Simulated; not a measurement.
[Cr(NCO)4]2- (CrC4N4O4²⁻). Charge -2, multiplicity 5. Geometry PBE-D4/def2-SVP, basis def2-TZVPD.

| run | HOMO (eV) | LUMO (eV) |
| --- | --- | --- |
| A | 2.20 | 4.98 |
| B | 0.49 | 5.74 |
| C | 0.76 | 5.44 |
| D | 2.66 | 4.89 |
| E | 2.29 | 5.43 |

A multiply charged anion in the gas phase is held together partly by the finite basis.

HOMO and LUMO are taken over both spins.

Q: The runs used B97M-V, PBE, PBE0, r2SCAN, r2SCAN0. Estimate which is which.

A: A B97M-V (0 % exact exchange); B r2SCAN0 (25 % exact exchange); C PBE0 (25 % exact exchange); D PBE (0 % exact exchange); E r2SCAN (0 % exact exchange). Exact exchange lowers occupied and raises empty levels; among semilocal functionals meta-GGAs tend to open the gap a little, and such runs are hard to tell apart. The gap grows from 2.23 eV (PBE) to 5.25 eV (r2SCAN0). At B97M-V/def2-TZVPD, r2SCAN0-D4/def2-TZVPD, PBE0-D4/def2-TZVPD, PBE-D4/def2-TZVPD and others the highest occupied level of the charge -2 quintet lies above zero (up to 2.66 eV). The electron is either unbound and held by the finite basis, or the level is raised by self-interaction error.

Cost: 5 timed runs behind this (inputs of 13 atoms) took 24 s to 2 min of wall time each (median 72 s), on 4 threads of AMD EPYC 7R43. Among them: PBE-D4/def2-TZVPD single point, 24 s; r2SCAN0-D4/def2-TZVPD single point, 2 min. This isn't a like-for-like benchmark. The hosts were shared, so the times are rough. The program was a development build.
